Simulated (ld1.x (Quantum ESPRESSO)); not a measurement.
## Building the PAW potential for No (LDA (PZ), scalar-relativistic).

```json
{
  "Element": "nobelium",
  "Generator": "ld1.x (Quantum ESPRESSO) 7.5",
  "Type": "PAW",
  "Functional": "LDA (PZ)",
  "Relativity": "scalar-relativistic",
  "Frozen core": "[Rn]",
  "Valence charge": "16",
  "Reference configuration": "5f14 6d0 7s2 7p0",
  "Partial waves": "7s (bound): rcut 2.75, rcutus 3.00 bohr; 7s channel at 0.05 Ry: rcut 2.75, rcutus 3.00 bohr; 7p (bound, empty): rcut 2.85, rcutus 3.55 bohr; 7p channel at 0.4 Ry: rcut 2.85, rcutus 3.55 bohr; 6d (bound, empty): rcut 2.25, rcutus 3.00 bohr; 6d channel at 0.45 Ry: rcut 2.25, rcutus 3.00 bohr; 5f (bound): rcut 1.10, rcutus 1.35 bohr; 5f channel at 0.2 Ry: rcut 1.10, rcutus 1.35 bohr",
  "Local potential": "all-electron potential smoothed inside 1.05 bohr (lloc = -2)",
  "Core correction": "Bessel-smoothed model core inside 0.95 bohr",
  "Augmentation charge": "GAUSS, radius 0.85 bohr"
}
```

Poles of the logarithmic derivatives, all-electron (AE) and pseudo (PS). s: poles at 0.4, 4.4 (AE) and 0.4, 4.3 (PS) Ry. p: poles at -1.9, 1.5 (AE) and 1.6 (PS) Ry. d: poles at 0.4, 3.3 (AE) and 0.4, 3.2 (PS) Ry. f: poles at -0.4, 2.3 (AE) and -0.4, 2.3 (PS) Ry. Test radius 3.83 bohr.

* Ghost test: ghost state, extra bound levels that the all-electron valence spectrum of the same l lacks: p at -75.7 eV (s not tested); a true bound ghost makes a file unfit for plane-wave use (spherical-Bessel basis up to 400 Ry, 20 bohr box)
* Configuration tests: 2 of 9 tests not solved or not reliable; not counted: 5f14 6d0 7s1 7p0 (solver errors, printed error +2.4 eV)
* Lowest eigenvalue of the overlap operator: -0.05 (s channel); it is negative, so in a basis up to 400 Ry S is not positive definite and the file is unfit for use

Note: ghost state, extra bound levels that the all-electron valence spectrum of the same l lacks: p at -75.7 eV (s not tested). A true bound ghost makes a file unfit for plane-wave use. Its overlap operator is not positive definite in a basis up to 400 Ry (lowest eigenvalue s -0.05), so the file is unfit for use: the generalised eigenproblem breaks down once the basis is large enough, and its test numbers describe a broken file.

Cost: the run behind this took 6.9 s (wall time) on one thread (processor not recorded).
